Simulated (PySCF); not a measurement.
ethylene glycol (C₂H₆O₂), singlet, at a GFN2-xTB geometry. Base run: PBE/6-31G*, polarisability run with PySCF.

Input for PySCF:
```python
from pyscf import gto, scf, dft
from pyscf.prop import polarizability

mol = gto.M(
    atom='''
O     1.384809   -0.517034    0.019250
C     0.635935    0.662577   -0.204111
C    -0.809625    0.239536   -0.469119
O    -1.376895   -0.389674    0.648036
H     2.300861   -0.283917    0.196144
H     0.670049    1.312065    0.680837
H     1.022253    1.215379   -1.070379
H    -1.422416    1.117698   -0.681426
H    -0.824646   -0.431236   -1.339736
H    -0.767273   -1.089004    0.915651
''',
    basis='6-31g*',
    charge=0,
    spin=0,
    verbose=3,
)

mf = dft.RKS(mol)
mf.xc = 'pbe'
mf.kernel()
alpha = mf.Polarizability().polarizability()[2, 2]
print('alpha_zz =', alpha)
```

Variants of this job, named by their change:

```tsv
change	alpha_zz (bohr³)	basis functions	core-seconds (rough)
base	27.97	68	20
basis = 6-31+G*	34.36	84	30
finite field (a.u.) = 2e-4; conv_tol = 1e-11	27.97	68	20
basis = def2-SVP	29.17	86	30
functional = hf	26.15	68	2
basis = 6-31G	…	…	20
finite field (a.u.) = 0.001; conv_tol = 1e-11	27.97	68	20
functional = lda,vwn	…	68	10
functional = camb3lyp	26.93	68	40
finite field (a.u.) = 2e-4; conv_tol = 1e-6	22.57	68	10
finite field (a.u.) = 0.02; conv_tol = 1e-11	28.01	68	30
finite field (a.u.) = 0.005; conv_tol = 1e-11	27.97	68	20
```

Q: What belongs in the gaps?

A: 
- basis = 6-31G, alpha_zz (bohr³): 26.86
- basis = 6-31G, basis functions: 48
- functional = lda,vwn, alpha_zz (bohr³): 28.23

Finite-field rows take the second difference of the energy in a field along z; a small field with loose convergence shows SCF noise divided by the square of the field, and a large one adds hyperpolarisability.
